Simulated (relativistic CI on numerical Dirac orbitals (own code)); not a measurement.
# Sensitivity of the levels of Es⁶³⁺ to α and to the nuclear radius

Method of calculation: Dirac-Coulomb-Breit CI, KLI orbitals optimised for each configuration, derivatives by finite differences, unscaled Slater integrals, QED left out (own radial code, finite nucleus).

CI space (outside the closed core [Ar] 3d10): 4s2 4p6, 4s2 4p5 4d, 4s2 4p5 4f, 4s 4p6 4d, 4s 4p6 4f, 4p6 4d2, 4p5 4d3, 4p5 4d2 4f. Double excitations out of closed p, d and f shells are left out; levels of such configurations are missing from the list, as are those of other unlisted configurations, and high levels can miss mixing partners.

With x = (α/α₀)² − 1 an excitation energy changes as ω = ω₀ + qx; K = 2q/ω₀ is the relative enhancement. Terms are leading LS components, so labels can repeat. The field-shift factor is F = δν/δ⟨r²⟩ for the transition from the lowest level.

Lowest level 4s2 4p6 1S_0.

```csv
Level,ω₀ (cm⁻¹),q (cm⁻¹),K,F (GHz/fm²)
4s2 4p5 4d 3P°_0,1945681,159600,0.164,105
4s2 4p5 4d 3P°_1,2019123,174300,0.173,108
4s2 4p5 4d 3F°_3,2038315,160500,0.158,100
4s2 4p5 4d 3D°_2,2057359,162000,0.158,105
4s2 4p5 4d 3F°_4,2710374,908700,0.671,181
4s2 4p5 4d 1D°_2,2742139,910100,0.664,191
4s2 4p5 4d 3D°_3,2807135,909600,0.648,194
4s2 4p5 4d 1P°_1,3024606,935500,0.619,170
4s2 4p5 4f 3D_1,5070722,958600,0.378,164
4s2 4p5 4f 3G_4,5142652,927000,0.361,350
4s2 4p5 4f 3D_2,5143573,958600,0.373,254
4s2 4p5 4f 3F_3,5184376,931300,0.359,345
4s2 4p5 4f 3G_5,5334180,1.134e+06,0.425,380
4s2 4p5 4f 1F_3,5372263,1.148e+06,0.427,328
4s2 4p5 4f 3F_4,5418263,1.138e+06,0.42,382
4s2 4p5 4f 1D_2,5426052,1.14e+06,0.42,343
4s2 4p5 4d 3F°_2,5667330,5.584e+06,1.97,-4130
4s2 4p5 4d 3D°_1,5904024,5.572e+06,1.89,-4090
4s2 4p5 4d 3P°_2,6394676,6.339e+06,1.98,-4030
4s2 4p5 4d 3F°_3,6426065,6.338e+06,1.97,-4040
4s 4p6 4d 3D_1,7296290,5.986e+06,1.64,-28800
4s 4p6 4d 3D_2,7336430,6.01e+06,1.64,-28800
4s 4p6 4d 3D_3,7991028,6.752e+06,1.69,-28400
```

At this charge energies of transitions that change n are usually good to better than 1 %, and those within a shell (Δn = 0) to a few per cent.
